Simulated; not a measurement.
PBE against PBE0 for C3H9OSi (SMILES CCO[SiH]C), multiplicity 2. Each level is taken at its own relaxed geometries (where no basis is named, def2-TZVP; DFT functionals carry a dispersion term only where D3 is named).

The structure compared is the lowest at PBE0 among those that both levels reach and that pass the checks made (modes over 15 cm⁻¹, clear bonding, no singlet with degenerate open orbitals and, where defined, T1 under 0.022 for singlets or 0.03 for open shells and <S²> within 0.1 of the pure value). Its geometry at PBE0:

```xyz
14

C      1.8699    -0.3790    -1.4784
C      0.3691    -0.4447    -1.3371
O     -0.0239     0.2521    -0.1702
Si    -1.5069     0.1091     0.5384
C     -1.4031     0.9665     2.1935
H      2.1892    -0.9007    -2.3840
H      2.3586    -0.8446    -0.6202
H      2.2030     0.6588    -1.5413
H     -0.1150     0.0055    -2.2124
H      0.0378    -1.4904    -1.2810
H     -1.8314    -1.3502     0.6920
H     -1.1865     2.0291     2.0699
H     -2.3500     0.8685     2.7293
H     -0.6106     0.5203     2.8016
```
Charge 0, spin multiplicity 2.

```
quantity                                                                                                     PBE   PBE0  PBE − PBE0
---------------------------------------------------------------------------------------------------------  -----  -----  ----------
CCO[SiH]C (C1) above CCO[SiH]C (C1) [another conformation, C–C–O–Si torsions 98° against 164°] (kcal/mol)    0.2    0.3        -0.1
mean C–C bond (Å)                                                                                          1.518  1.509      +0.009
mean C–H bond (Å)                                                                                          1.101  1.094      +0.007
mean C–Si bond (Å)                                                                                         1.880  1.867      +0.013
mean O–C bond (Å)                                                                                          1.433  1.415      +0.018
mean O–Si bond (Å)                                                                                         1.670  1.650      +0.021
mean Si–H bond (Å)                                                                                         1.515  1.503      +0.012
highest mode (cm⁻¹)                                                                                         3066   3146         -81
harmonic zero-point energy (kcal/mol)                                                                      69.94  72.22       -2.28
```

Energy differences are electronic, without zero-point terms. The ab initio and DFT runs are unrestricted. Only some starts were tried; other isomers or loose complexes may lie lower. Modes are matched by rank, not by symmetry. 

PBE0 is itself an approximate functional, so these are differences between two approximations. Differences are taken before rounding.
Like structures have the same bonds, angles within 12° and torsions within 30°; open shells and d-metal species must also agree within 0.045 Å and 12 % in the top mode, and such a diatomic may not be both longer by over 0.015 Å and stiffer by over 3 % at one level, to screen out the grossest mismatches of electronic state.
Bonds are judged by distance (1.2 times the sum of covalent radii, 1.32 for bridging hydrogen, 1.5 where pieces are held stiffly; atoms across a flat four-ring of two O, N, S or halogen bridges, and doubly bridged s-block atoms, are not joined).
